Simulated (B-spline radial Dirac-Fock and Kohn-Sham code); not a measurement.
## No⁺: non-radiative channels of the K vacancy

System: nobelium as No⁺, configuration [Rn] 5f14 7p1 (not the ground configuration).

Input of the calculation (task.json; shells as n, l, electrons):

```json
{"items": [{
  "Z": 102,
  "q": 1,
  "cfg": [[1, 0, 2], [2, 0, 2], [2, 1, 6], [3, 0, 2], [3, 1, 6], [3, 2, 10], [4, 0, 2], [4, 1, 6], [4, 2, 10], [4, 3, 14], [5, 0, 2], [5, 1, 6], [5, 2, 10], [5, 3, 14], [6, 0, 2], [6, 1, 6], [7, 1, 1]],
  "A": 259,
  "rrms": 5.8989,
  "do": ["binding", "quiet", "decay"],
  "holes": ["K", "L1", "L2", "L3", "M1", "M2", "M3", "M4", "M5", "N1", "N2", "N3", "N4", "N5", "N6", "N7"]
}]}
```

Command: `python xray_run.py task.json out`

Calculated with an atomic code on a B-spline grid, using independent-particle rates on relativistic LDA orbitals of the hole state (multipoles up to L = 3, Coulomb Auger matrix elements, transition energies from Dirac-Fock). Kinetic energies are configuration averages from the vacuum level; the two-hole energies are estimated from single-hole states. The rates lack the Breit term, which in heavy atoms raises K-L1L1 and K-L1L2.

| transition | kinetic energy (eV) | width (meV) | share (%) |
| --- | --- | --- | --- |
| K-L1L1 | 90348.8 | 290 | 11.4 |
| K-L1L2 | 91322.9 | 503 | 19.9 |
| K-L1L3 | 97791.0 | 191 | 7.5 |
| K-L2L3 | 98689.9 | 397 | 15.7 |
| K-L3L3 | 105143.6 | 107 | 4.2 |
| K-L1M1 | 112132.0 | 121 | 4.8 |
| K-L1M2 | 112553.2 | 120 | 4.7 |
| K-L2M1 | 113090.4 | 84.0 | 3.3 |
| K-L2M3 | 115074.1 | 87.6 | 3.5 |
| K-L3M2 | 119935.0 | 71.3 | 2.8 |

The listed channels hold 78 % of the non-radiative rate. Summed by principal shells, of 2.53 eV in all: KLL 59.6 %, KLM 26.0 %, KLN 7.1 %, KMM 2.7 %, KLO 1.9 %, KMN 1.5 %.
